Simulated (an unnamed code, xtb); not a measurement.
## Relaxing a trial structure of CH7ClGeSi

The starting geometry of this gas-phase singlet has its atoms placed at random.

```xyz
11

C    -0.3410   -0.3250   -0.2315
Cl    0.0302    0.1669    2.5589
Ge    2.0439   -0.3779    0.2717
Si   -1.3286    1.7005   -0.8622
H    -0.1067    1.9897    0.7421
H    -0.1472    1.0100   -2.3987
H     1.4192   -1.1869   -0.9861
H     0.3473    2.2080   -0.2569
H    -1.4985   -0.7355    0.6199
H     0.8507   -0.3006   -1.5511
H     0.7380   -2.0850    0.5720
```

Problem. One run relaxed it with r2SCAN-D4/def2-SVP. What is a likely outcome?

Solution. It loosens into CH5ClGeSi + H2, which stay close as a complex. Distances that change by over a tenth: Cl2–Ge3 (3.10 → 2.63 Å), Si4–H5 (2.04 → 1.81 Å), H5–H8 (1.12 → 0.81 Å). Contacts that open: Ge3–H7 (1.62 → 2.43 Å). Contacts that close: C1–Cl2 (2.86 → 1.88 Å), C1–Ge3 (2.44 → 2.03 Å), C1–Si4 (2.34 → 1.91 Å), C1–H9 (1.49 → 1.10 Å), Ge3–H11 (2.17 → 1.59 Å), Si4–H6 (2.06 → 1.53 Å), H7–H10 (1.19 → 0.77 Å).

The energy falls by 10.20 eV over 22 steps:

```json
{"step": "1", "E − E(last) (eV)": "10.201"}
{"step": "3", "E − E(last) (eV)": "3.054"}
{"step": "6", "E − E(last) (eV)": "0.493"}
{"step": "8", "E − E(last) (eV)": "0.156"}
{"step": "10", "E − E(last) (eV)": "0.038"}
{"step": "13", "E − E(last) (eV)": "0.005"}
{"step": "15", "E − E(last) (eV)": "0.002"}
{"step": "17", "E − E(last) (eV)": "0.000"}
{"step": "20", "E − E(last) (eV)": "0.000"}
{"step": "22", "E − E(last) (eV)": "0.000"}
```

Final geometry (Å):

```xyz
11

C    -0.5504   -0.0048    0.4316
Cl   -0.6086   -0.1086    2.3098
Ge    1.4043   -0.4918    0.6557
Si   -1.2533    1.6526   -0.1992
H     0.2625    2.6264   -0.0117
H    -0.9323    1.3369   -1.6619
H     1.3449   -1.4039   -1.5973
H     0.6360    2.1089   -0.5179
H    -1.1819   -0.8383    0.0801
H     1.7381   -0.7489   -1.6822
H     1.1482   -2.0644    0.6714
```

From the same start GFN2-xTB ends elsewhere, in pieces: CH3ClGeSi + H2 + H2.

From so rough a start the end depends on the optimiser's path, so another program may land elsewhere. The end wasn't checked by frequencies. Run with the unnamed code, 70 s on 2 threads of Intel(R) Xeon(R) Platinum 8259CL CPU @ 2.50GHz (Skylake/Cascade Lake), with other jobs on the host.
